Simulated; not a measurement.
Total energies of Hf2C2 (the lowest singlet isomer of a short search) from the program at PBE-D4/def2-TZVP, gas phase (1 Eh = 27.2114 eV = 2625.5 kJ/mol). The reference geometry is relaxed at B3LYP-D4/def2-TZVP.

```
atom   x (Å)   y (Å)   z (Å)
 Hf1  -1.118  -0.722  -0.715
 Hf2   0.305   1.309   0.690
  C3   0.096  -0.686   0.894
  C4   0.717   0.099  -0.869
```

| state | geometry | energy (Eh) |
| --- | --- | --- |
| charge 0 singlet | reference | -172.00390 |
| charge 1 doublet | reference | -171.77831 |
| charge 0 triplet | relaxed at B3LYP-D4/def2-TZVP | -171.99709 |
| charge 0 quintet | relaxed at B3LYP-D4/def2-TZVP | -171.98098 |

In the def2 sets Hf takes a core potential; there is no spin–orbit coupling.

**Question.** Work out the vertical ionisation energy to the doublet.

**Answer.** E(charge 1 doublet) − E(charge 0 singlet) = -171.77831 − (-172.00390) = 0.22559 Eh = 6.14 eV. For comparison, −ε of the highest occupied level is 3.96 eV at this level, 2.18 eV less.

**Question.** Which of the charge 0 states is lowest, and how far above it are the others?

**Answer.** The singlet. triplet: -171.99709 − (-172.00390) = 0.00681 Eh = 17.9 kJ/mol; quintet: -171.98098 − (-172.00390) = 0.02292 Eh = 60.2 kJ/mol. The triplet differs in its bonds from the reference. The quintet differs in its bonds from the reference.

At PBE-D4/def2-TZVP the charge 0 triplet is spin-contaminated (final ⟨S²⟩ up to 2.22, 2.00 for a pure state). 

The structure comes from a short search, and lower isomers may exist.

Time and hardware: 4 timed runs behind this (PBE-D4/def2-TZVP single point; inputs of 4 atoms) took 2.9 to 10 s of wall time each, on 4 threads of Arm Neoverse N1. Launch command: `dft run in.yaml --threads 4 --pin off --events-out ev --progress --plain --max-ram 3916MiB`. The hosts were shared, so the times are rough. The program was a development build.
